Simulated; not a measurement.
The numbers below are computed, except where a source is named.
Species: Ta3+. Configuration: [Xe] 4f14 5d2.

Code: a radial shooting solver on a logarithmic mesh with Libxc functionals. Model: Dirac Kohn-Sham, PBEsol, spin-unpolarised, spherical densities, point nucleus; open shells fill j = l - 1/2 first.

Energy parts (eV):
part                       energy
total                  -425029.21
kinetic                 477202.42
electron-nucleus      -1058373.80
Hartree                 164629.23
exchange-correlation     -8487.05

Orbitals (lengths in bohr, moments of r in powers of bohr; r(90%) holds 90 % of the orbital's charge):
1s1/2: occ. 2; eigenvalue (eV) -67282.40; r(90%) 0.0340; <r^4> 6.208e-07
2s1/2: occ. 2; eigenvalue (eV) -11575.50; r(90%) 0.122; <r^4> 0.00009342
2p1/2: occ. 2; eigenvalue (eV) -11063.84; r(90%) 0.108; <r^4> 0.00005643
2p3/2: occ. 4; eigenvalue (eV) -9794.249; r(90%) 0.118; <r^4> 0.00008127
3s1/2: occ. 2; eigenvalue (eV) -2672.833; r(90%) 0.300; <r^4> 0.003468
3p1/2: occ. 2; eigenvalue (eV) -2445.562; r(90%) 0.292; <r^4> 0.003069
3p3/2: occ. 4; eigenvalue (eV) -2172.271; r(90%) 0.313; <r^4> 0.004022
3d3/2: occ. 4; eigenvalue (eV) -1788.637; r(90%) 0.285; <r^4> 0.002744
3d5/2: occ. 6; eigenvalue (eV) -1729.097; r(90%) 0.291; <r^4> 0.002981
4s1/2: occ. 2; eigenvalue (eV) -566.8098; r(90%) 0.659; <r^4> 0.08232
4p1/2: occ. 2; eigenvalue (eV) -473.1803; r(90%) 0.676; <r^4> 0.09045
4p3/2: occ. 4; eigenvalue (eV) -410.1702; r(90%) 0.724; <r^4> 0.1189
4d3/2: occ. 4; eigenvalue (eV) -256.3726; r(90%) 0.776; <r^4> 0.1556
4d5/2: occ. 6; eigenvalue (eV) -244.7987; r(90%) 0.793; <r^4> 0.1699
5s1/2: occ. 2; eigenvalue (eV) -100.6378; r(90%) 1.58; <r^4> 2.695
5p1/2: occ. 2; eigenvalue (eV) -73.3571; r(90%) 1.76; <r^4> 4.181
5p3/2: occ. 4; eigenvalue (eV) -64.4116; r(90%) 1.91; <r^4> 5.739
4f5/2: occ. 6; eigenvalue (eV) -53.6374; r(90%) 1.06; <r^4> 0.6290
4f7/2: occ. 8; eigenvalue (eV) -51.6511; r(90%) 1.08; <r^4> 0.6804
5d3/2: occ. 2; eigenvalue (eV) -29.4529; r(90%) 2.76; <r^4> 24.46
5d5/2: occ. 0; eigenvalue (eV) -28.6286; r(90%) 2.83; <r^4> 26.93
6s1/2: occ. 0; eigenvalue (eV) -26.9308; r(90%) 3.83; <r^4> 92.89
6p1/2: occ. 0; eigenvalue (eV) -20.7892; r(90%) 4.46; <r^4> 169.5
6p3/2: occ. 0; eigenvalue (eV) -19.4453; r(90%) 4.72; <r^4> 213.6

The highest occupied level is 5d3/2 at -29.453 eV. The density falls to 0.001 e/bohr^3 at r = 3.37 bohr.

Timing: the run behind this took 0.27 s of wall time on one thread (processor not recorded).
